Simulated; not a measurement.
Basis sets compared for TaCp2(NCO)2 (C12H10N2O2Ta). The state is a doublet with charge 0. Geometry PBE-D4/def2-SVP. The program on 2 threads of AMD EPYC 7R13 on a shared host and a share (18 GiB) of an NVIDIA H100 80GB HBM3; times are rough, and most runs start from earlier orbitals.

Cartesian coordinates in Å:
```
Ta -0.070 -0.002 -0.012
C 1.907 -1.273 -0.483
C 1.089 -1.307 -1.659
C -0.081 -2.077 -1.337
C 0.016 -2.497 0.014
C 1.230 -1.989 0.565
H 2.906 -0.832 -0.418
H 1.329 -0.876 -2.638
H -0.929 -2.263 -2.004
H -0.752 -3.051 0.564
H 1.592 -2.149 1.587
C 1.743 1.338 0.794
C 0.739 1.329 1.817
C -0.389 2.058 1.307
C -0.085 2.494 -0.007
C 1.223 2.038 -0.350
H 2.756 0.937 0.896
H 0.828 0.897 2.820
H -1.343 2.205 1.823
H -0.771 3.026 -0.675
H 1.745 2.223 -1.296
N -1.429 0.463 -1.476
C -2.288 0.704 -2.295
O -3.118 0.949 -3.117
N -1.658 -0.517 1.178
C -2.625 -0.781 1.859
O -3.566 -1.047 2.542
```

In the def2 sets Ta takes a core potential; there is no spin–orbit coupling. Single mean-field runs in def2-TZVP are fitted with def2-universal-jkfit. No other spin state of charge 0 was run.

Binding counts from free atoms (Ta quartet, C triplet, H doublet, N quartet, O triplet) in the same basis, without a counterpoise term.

```json
{"level": "PBE-D4/def2-SVP", "functions": "306", "energy (Eh)": "-779.0875", "HOMO (eV)": "-3.70", "LUMO (eV)": "-3.07", "binding per atom (eV)": "5.51", "wall time": "7 s"}
{"level": "PBE0-D4/def2-SVP", "functions": "306", "energy (Eh)": "-779.0652", "HOMO (eV)": "-4.79", "LUMO (eV)": "-2.28", "binding per atom (eV)": "5.35", "wall time": "10 s"}
```

Question: Estimate the rows for PBE-D4/def2-TZVP, PBE0-D4/def2-TZVP (with forces).

Answer: 
```
                          level  functions  energy (Eh)  HOMO (eV)  LUMO (eV)  binding per atom (eV)  wall time
               PBE-D4/def2-TZVP        596    -779.8932      -3.77      -3.14                   5.45      9.1 s
PBE0-D4/def2-TZVP (with forces)        596    -779.8700      -4.79      -2.29                   5.29       10 s
```
